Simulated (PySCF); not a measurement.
# Electric field gradients and quadrupole coupling constants

C6H9PS.
Atom-mapped SMILES: `[CH3:1][CH2:2][C:3]1=[CH:4][CH:5]=[CH:6][P@H:7]1=[S:8]` (hydrogens: H9, H10, H11 on C1; H12, H13 on C2; H14 on C4; H15 on C5; H16 on C6; H17 on P7)

Geometry (GFN2-xTB, Å), atoms numbered from 1 in this order:
```
atom  x, y, z in Å
C1     2.2342   -0.4830    0.5033
C2     1.3732   -0.4904   -0.7558
C3     0.0112    0.0348   -0.4669
C4    -0.7718    0.8230   -1.2214
C5    -2.0754    1.1278   -0.6604
C6    -2.3217    0.5943    0.5448
P7    -0.9084   -0.4193    1.0428
S8    -1.1973   -2.2882    1.4418
H9     1.7454   -1.0720    1.2811
H10    3.2096   -0.9198    0.3043
H11    2.3754    0.5334    0.8669
H12    1.2779   -1.5229   -1.1081
H13    1.8388    0.0950   -1.5524
H14   -0.4819    1.2141   -2.1844
H15   -2.7748    1.7452   -1.2029
H16   -3.2324    0.6876    1.1106
H17   -0.3090    0.3523    2.0469
```

Field gradients from the PBE0/pcSseg-1 density (PySCF, non-relativistic), principal values in atomic units, ordered |Vxx| ≤ |Vyy| ≤ |Vzz|:

```
atom      Vxx      Vyy     Vzz
  S8  -1.1606  -1.2813  2.4419
```

Question: Find the asymmetry η = (Vxx − Vyy)/Vzz and the couplings χ = eQV/h (234.96 MHz × Q in barn × V in au), with Q(33S) = −0.0678 b.

Answer: 
```json
{"atom": "S8", "environment": "sulfur bonded to P", "nucleus": "33S", "η": "0.05", "χzz (MHz)": "-38.90", "χxx (MHz)": "18.49", "χyy (MHz)": "20.41"}
```

The tensor is traceless: Vxx + Vyy + Vzz = 0.

Question: What is Vzz at S8 in SI units (1 au = 9.71736 × 10²¹ V/m²)?

Answer: 2.4419 au = 23.729 × 10²¹ V/m².

Question: What couplings would deuterons (Q(2H) = 0.00286 b) have in place of the hydrogens, at this geometry?

Answer: 
```csv
atom,bonded to,bond length (Å),Vzz (au),η,χzz (kHz)
H9,C1,1.091,0.2996,0.04,201
H10,C1,1.087,0.3161,0.02,212
H11,C1,1.089,0.3119,0.02,210
H12,C2,1.095,0.2959,0.02,199
H13,C2,1.093,0.3019,0.03,203
H14,C4,1.079,0.3293,0.06,221
H15,C5,1.079,0.3282,0.04,221
H16,C6,1.076,0.3391,0.05,228
H17,P7,1.401,0.1867,0.01,125
```

Isolated species at its GFN2-xTB geometry (one conformer only). GFN2-xTB bond lengths can be off by several hundredths of an ångström, more for odd bonds, and the gradients follow them. With so small a basis the couplings can be 20 % off.

Timing: the PBE0/pcSseg-1 NMR shielding run behind this (17 atoms in its input) took 63 s of wall time on one thread (processor not recorded).
